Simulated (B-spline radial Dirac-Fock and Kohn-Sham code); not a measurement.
# Magnetic form factor of the 5f shell of Cm

System: neutral curium, [Rn] 5f7 6d1 7s1 7p1 (an excited configuration).

Method: Dirac-Fock orbitals of the configuration average with a finite nucleus. Computed with a radial B-spline solver. ⟨j_K⟩ is the integral of the 5f radial density with the spherical Bessel function j_K(4πsr), s = sin θ/λ.

```
s (Å⁻¹)     ⟨j0⟩     ⟨j2⟩    ⟨j4⟩    ⟨j6⟩
      0   1.0000   0.0000  0.0000  0.0000
   0.05   0.9681   0.0126  0.0001  0.0000
    0.1   0.8799   0.0464  0.0012  0.0000
   0.15   0.7535   0.0914  0.0050  0.0002
    0.2   0.6105   0.1366  0.0129  0.0010
   0.25   0.4690   0.1740  0.0246  0.0028
    0.3   0.3414   0.1992  0.0390  0.0059
   0.35   0.2339   0.2113  0.0545  0.0105
    0.4   0.1484   0.2117  0.0695  0.0162
   0.45   0.0839   0.2027  0.0827  0.0229
    0.5   0.0380   0.1869  0.0933  0.0300
    0.6  -0.0110   0.1445  0.1053  0.0439
    0.7  -0.0230   0.0999  0.1057  0.0554
    0.8  -0.0169   0.0615  0.0973  0.0628
    0.9  -0.0045   0.0327  0.0836  0.0660
      1   0.0077   0.0133  0.0677  0.0653
    1.1   0.0170   0.0021  0.0518  0.0615
    1.2   0.0225  -0.0032  0.0375  0.0556
    1.4   0.0243  -0.0031  0.0160  0.0408
    1.6   0.0190   0.0024  0.0041  0.0264
```

Radial moments of the shell: ⟨r²⟩ = 1.765, ⟨r⁴⟩ = 6.582, ⟨r⁶⟩ = 49.73 in powers of bohr.
